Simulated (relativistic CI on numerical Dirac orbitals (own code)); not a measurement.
**Charge states of neptunium**

Calculated at this level of theory: Dirac-Coulomb-Breit CI, orbitals from a KLI potential per configuration, model QED (radiative potential, 1s self-energy scaled to tabulated hydrogen-like ionisation energies), valence Slater integrals scaled by 0.9 (own radial code, finite nucleus).

Each species is treated in one configuration, given outside its closed core. Radial values are for the open shell of highest l, unscaled and averaged over j; ζ includes the Breit term. Labels give the leading LS character, summed over repeated terms.

```tsv
Ion	Configuration	Its lowest level	LS weight (%)	g_J	g√(J(J+1))	F² (cm⁻¹)	F⁴ (cm⁻¹)	Next level	E (cm⁻¹)
Np⁵⁰⁺	4d7	4F_9/2	54	1.211	6.02	323500	220300	J = 3/2 (mixed)	51820
Np⁵¹⁺	4d6	J = 4 (mixed)	42	1.221	5.46	325200	221500	J = 2 (mixed)	33044
Np⁵²⁺	4d5	J = 5/2 (mixed)	27	1.240	3.67	326900	222700	J = 5/2 (mixed)	430660
Np⁵³⁺	4d4	3P_0	61		0.00	328500	223900	5D_1	455940
Np⁵⁴⁺	4d3	J = 3/2 (mixed)	42	0.750	1.45	330200	225100	4F_5/2	464480
Np⁵⁵⁺	4d2	3F_2	71	0.773	1.89	331900	226300	3P_0	95117
Np⁵⁶⁺	4d	2D_3/2	100	0.791	1.53			2D_5/2	518250
Np⁵⁷⁺	3d10 4s2 4p6	1S_0	100		0.00				
Np⁵⁸⁺	3d10 4s2 4p5	2P°_3/2	100	1.325	2.57			2P°_1/2	2.6069e+06
Np⁵⁹⁺	3d10 4s2 4p4	3P_2	68	1.330	3.26	339600		1S_0	96286
Np⁶⁰⁺	3d10 4s2 4p3	J = 3/2 (mixed)	49	1.337	2.59	340800		4S°_3/2	2.5863e+06
Np⁶¹⁺	3d10 4s2 4p2	3P_0	68		0.00	342000		3P_1	2.6229e+06
Np⁶²⁺	3d10 4s2 4p	2P°_1/2	100	0.653	0.57			2P°_3/2	2.7117e+06
Np⁶³⁺	3d10 4s2	1S_0	100		0.00				
Np⁶⁴⁺	3d10 4s	2S_1/2	100	1.988	1.72				
Np⁶⁵⁺	3d10	1S_0	100		0.00				
Np⁶⁶⁺	3d9	2D_5/2	100	1.181	3.49			2D_3/2	1.6093e+06
Np⁶⁷⁺	3d8	3F_4	83	1.189	5.32	783100	505500	J = 2 (mixed)	96873
Np⁶⁸⁺	3d7	4F_9/2	53	1.194	5.94	788300	509100	J = 3/2 (mixed)	141980
Np⁶⁹⁺	3d6	J = 4 (mixed)	43	1.200	5.36	793600	512700	J = 2 (mixed)	92165
Np⁷⁰⁺	3d5	J = 5/2 (mixed)	28	1.211	3.58	798900	516200	J = 5/2 (mixed)	1.5606e+06
Np⁷¹⁺	3d4	3P_0	62		0.00	804100	519800	5D_1	1.629e+06
Np⁷²⁺	3d3	?	?	?	?	?	?	?	?
Np⁷³⁺	3d2	3F_2	70	0.765	1.88	814500	526800	3P_0	251000
```

(1) Fill in the row of Np⁷²⁺.

Answers

(1) Its lowest level J = 3/2 (mixed); LS weight (%) 43; g_J 0.751; g√(J(J+1)) 1.45; F² (cm⁻¹) 809300; F⁴ (cm⁻¹) 523300; Next level 4F_5/2; E (cm⁻¹) 1.6554e+06.

Timing: 24 timed runs behind this took 0.07 to 0.13 s of wall time each (median 0.09 s), on one thread (processor not recorded).
